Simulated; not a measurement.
Values are calculated unless marked as measured or tabulated.
Problem. The bohrium ion Bh+, 106 electrons, occupied as [Rn] 5f14 6d4 7s2. Level of theory: scalar-relativistic Kohn-Sham, LDA (Slater exchange, Perdew-Wang correlation), spin-polarised, spherical densities, point nucleus; open shells are filled with parallel spins first (spin-orbit coupling, left out, can overturn this in heavy ions) (a radial shooting solver on a logarithmic mesh with Libxc functionals). Some entries of the table are withheld. Estimate them.

orbital,occ.,eigenvalue (hartree),<r^2> (bohr^2),<1/r> (bohr^-1)
1s up,1,-6272.329,0.0001634,169.6
1s down,1,-6272.329,0.0001634,169.6
2s up,1,-1249.128,0.002394,39.92
2s down,1,-1249.125,0.002394,39.92
2p up,3,-963.2076,0.002398,29.46
2p down,3,-963.2044,0.002398,29.46
3s up,1,-330.3280,0.01551,14.34
3s down,1,-330.3264,0.01551,14.34
3p up,3,-253.6340,0.01809,11.50
3p down,3,-253.6324,0.01809,11.50
3d up,5,-203.4705,0.01534,10.43
3d down,5,-203.4681,0.01534,10.43
4s up,1,-91.88649,0.06964,6.271
4s down,1,-91.88353,0.06964,6.271
4p up,3,-67.07312,0.08644,5.188
4p down,3,-67.07024,0.08644,5.188
4d up,5,-47.97396,0.09319,4.659
4d down,5,-47.97065,0.09318,4.659
4f up,7,-29.54664,0.08554,4.312
4f down,7,-29.54354,0.08553,4.312
5s up,1,-22.83349,0.2739,2.948
5s down,1,-22.82708,0.2739,2.948
5p up,3,-14.68687,0.3641,2.436
5p down,3,-14.68080,0.3641,2.436
5d up,5,-7.89728,0.4781,2.064
5d down,5,-7.89035,0.4775,2.065
6s up,1,-3.98822,1.229,1.286
6s down,1,-3.95527,1.218,1.293
6p up,3,-1.98562,(1),0.9796
6p down,3,-1.92635,(2),0.9882
5f up,7,-1.68676,0.8193,1.572
5f down,7,-1.66960,0.8075,1.579
7s up,1,-0.58673,7.823,(3)
7s down,1,-0.52520,8.369,(4)
6d up,4,-0.51563,(5),0.6290
6d down,0,-0.44075,(6),0.6208

Solution. 
(1) 6p up <r^2> (bohr^2): 1.986
(2) 6p down <r^2> (bohr^2): 1.960
(3) 7s up <1/r> (bohr^-1): 0.4776
(4) 7s down <1/r> (bohr^-1): 0.4613
(5) 6d up <r^2> (bohr^2): 4.783
(6) 6d down <r^2> (bohr^2): 5.062

Timing: the run behind this took 0.42 s of wall time on one thread (processor not recorded).
